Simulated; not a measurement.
The numbers below are computed, except where a source is named.
Species: U2+. Configuration: [Rn] 5f3.75 7p0.25 (fractional occupations, a model configuration). Level of theory: scalar-relativistic Kohn-Sham, OLYP, spin-unpolarised, spherical densities, point nucleus (a radial shooting solver on a logarithmic mesh with Libxc functionals).

Unscreened Slater integrals over Kohn-Sham orbitals (hartree). Empty in this configuration: 7s.

\begin{tabular}{lr}
integral & value \\ \hline
F0(7p,7p) & 0.19375 \\
F2(7p,7p) & 0.10804 \\
F0(7p,5f) & 0.24548 \\
F2(7p,5f) & 0.051065 \\
G2(7p,5f) & 0.014650 \\
G4(7p,5f) & 0.013063 \\
F0(7p,6p) & 0.24112 \\
F2(7p,6p) & 0.061958 \\
G0(7p,6p) & 0.011048 \\
G2(7p,6p) & 0.015465 \\
F0(7p,6s) & 0.24583 \\
G1(7p,6s) & 0.020064 \\
F0(7p,7s) & 0.21387 \\
G1(7p,7s) & 0.12349 \\
F0(5f,5f) & 0.61497 \\
F2(5f,5f) & 0.29780 \\
F4(5f,5f) & 0.19133 \\
F6(5f,5f) & 0.13929 \\
F0(5f,6p) & 0.53514 \\
F2(5f,6p) & 0.24947 \\
G2(5f,6p) & 0.18512 \\
G4(5f,6p) & 0.13307 \\
F0(5f,6s) & 0.60698 \\
G3(5f,6s) & 0.20445 \\
F0(5f,7s) & 0.30638 \\
G3(5f,7s) & 0.025838 \\
F0(6p,6p) & 0.49521 \\
F2(6p,6p) & 0.27142 \\
F0(6p,6s) & 0.54068 \\
G1(6p,6s) & 0.33729 \\
F0(6p,7s) & 0.29945 \\
G1(6p,7s) & 0.031463 \\
F0(6s,6s) & 0.60828 \\
F0(6s,7s) & 0.30702 \\
G0(6s,7s) & 0.013457 \\
F0(7s,7s) & 0.24738 \\
\end{tabular}

Derived for the open shells (J is the average intra-shell exchange parameter used in DFT+U). 5f: F4/F2 = 0.642, F6/F2 = 0.468, J = (286 F2 + 195 F4 + 250 F6)/6435 = 0.02445 hartree. 7p: J = F2/5 = 0.02161 hartree.

The calculation behind this needed 0.23 s of wall time on one thread (processor not recorded).
